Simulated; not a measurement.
Program: an electronic-structure code. Geometries: PBE0-D4/def2-TZVP. ΔE: electronic, gas phase. CBS: MP2 limit from def2 TZ/QZ plus the TZ coupled-cluster correction, frozen cores. This one scheme is used for every species. Functionals use def2-TZVPP. B3LYP here is the variant with VWN-RPA as its local correlation; programs differ in this. For Ge outer-core shells are correlated without core-valence functions, which leaves a few kJ/mol of doubt a bond. Scalar relativity is left out up to krypton. Each species was taken in one conformer, which may not be the lowest.

Reaction (substitution at a C–C bond): `CC(=O)C#N` + `[OH][Ge]([OH])([Cl])[Cl]` → `C[O][Ge]([OH])([Cl])[Cl]` + `N#CC=O`

```csv
species,B3LYP-D4 energy (Eh)
`CC(=O)C#N`,-246.17625
`[OH][Ge]([OH])([Cl])[Cl]`,-3149.38670
`C[O][Ge]([OH])([Cl])[Cl]`,-3188.70255
`N#CC=O`,-206.82720
```

Question: Work out ΔE.

Answer: ΔE = (-3188.70255) + (-206.82720) − (-246.17625) − (-3149.38670) = 0.03320 Eh = +87.2 kJ/mol. CCSD(T)/CBS gives +92.0 kJ/mol.

Largest T1 diagnostic among the species: 0.016.

Wall times of runs on species here: PBE0-D4/def2-TZVP vibrational analysis (3 runs), 27 s to 2.3 min each. They ran on 2 to 4 threads of various AMD EPYC and Arm Neoverse processors, plus one NVIDIA H100 GPU for one of the runs. Shared hosts and GPUs; development build.
